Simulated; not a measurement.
Values are calculated unless marked as measured or tabulated.
Species: Pa LV. Configuration: [Kr] 4d1. Code: a radial shooting solver on a logarithmic mesh with Libxc functionals. Model: scalar-relativistic Kohn-Sham, PBE, spin-polarised, spherical densities, finite nucleus; open shells are filled with parallel spins first (spin-orbit coupling, left out, can overturn this in heavy ions); Fermi nuclear charge, rms radius 5.6995 fm.

Normalised radial functions P(r) = r R(r), r in bohr:

```
   r/bohr * 4s up, o 4s down (the largest magnitude, 2.22, reaches the edge; | marks zero, & curves that meet)
 0.002031                             |     &
 0.002582                             |      &
 0.003283                             |      &
 0.004173                             |       &
 0.005263                             |       &
  0.00669                             |      &
 0.008505                             |      &
  0.01073                             |    &
  0.01363                             | &
  0.01733                           & |
  0.02204                       &     |
  0.02779                   &         |
  0.03533                 &           |
  0.04491                   &         |
  0.05664                        &    |
    0.072                             |   &
  0.09153                             |            &
   0.1164                             |                &
   0.1467                             |         &
   0.1865                       &     |
   0.2371       &                     |
   0.2991  &                          |
   0.3802         &                   |
   0.4833                   &         |
   0.6144                          &  |
   0.7748                             &
    0.985                             &
```

4s up: eigenvalue -3823.4 eV, 3 radial nodes at r = 0.0157, 0.0651, 0.172 bohr, <r> = 0.297 bohr, 90 % of the charge inside 0.421 bohr. 4s down: eigenvalue -3818.9 eV, 3 radial nodes at r = 0.0157, 0.0651, 0.172 bohr, <r> = 0.297 bohr, 90 % of the charge inside 0.421 bohr.

Run time: the run behind this took 0.19 s of wall time on one thread (processor not recorded).
